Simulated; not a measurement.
`C=C([SiH3])S` → `C=C[SiH2]S`  (isomerisation)

Gas-phase electronic energies from the program, PBE0-D4/def2-TZVP geometries. CCSD(T)/CBS adds triple-zeta CCSD(T) − MP2 to the extrapolated MP2 energy (def2 sets, frozen cores). DFT in def2-TZVPP. B3LYP here is the variant with VWN-RPA as its local correlation; programs differ in this. HSE06 is defined as in plane-wave codes. One conformer a species, not always the lowest.

Problem. Is it downhill or uphill in electronic energy at CCSD(T)/CBS, and by how much? (An estimate is asked.)

Solution. The program gave: Downhill: ΔE = -1.04 eV.

Problem. What do these levels give: PBE-D4, revPBE-D4, HSE06-D4, CAM-B3LYP-D4, PBE, BLYP, B3LYP, CAM-B3LYP, LC-ωPBE, MP2/def2-SVP, CCSD(T)/def2-SVP, SCS-MP2/def2-QZVPP? (Estimate.)

Solution. Computed: PBE-D4 -0.95, revPBE-D4 -0.92, HSE06-D4 -1.01, CAM-B3LYP-D4 -1.00, PBE -0.96, BLYP -0.97, B3LYP -1.01, CAM-B3LYP -1.02, LC-ωPBE -1.04, MP2/def2-SVP -0.94, CCSD(T)/def2-SVP -0.93, SCS-MP2/def2-QZVPP -1.02 eV.

Largest T1 diagnostic among the species: 0.012.

From BLYP to BHLYP (50 % exact exchange), in def2-TZVPP and without D4, ΔE moves by −0.10 eV. At CCSD(T), def2-SVP lies +0.11 eV from the extrapolated value and def2-TZVPP +0.02 eV.

Wall-clock times of runs on species here (10 atoms): revPBE-D4/def2-TZVPP single point (2 runs), 3.1 to 3.4 s each; PBE0-D4/def2-TZVP vibrational analysis (2 runs), 2.9 to 3.6 min each. They ran on 2 threads of Arm Neoverse V1 or Arm Neoverse V2. The hosts were shared with other jobs. The program was a development build.
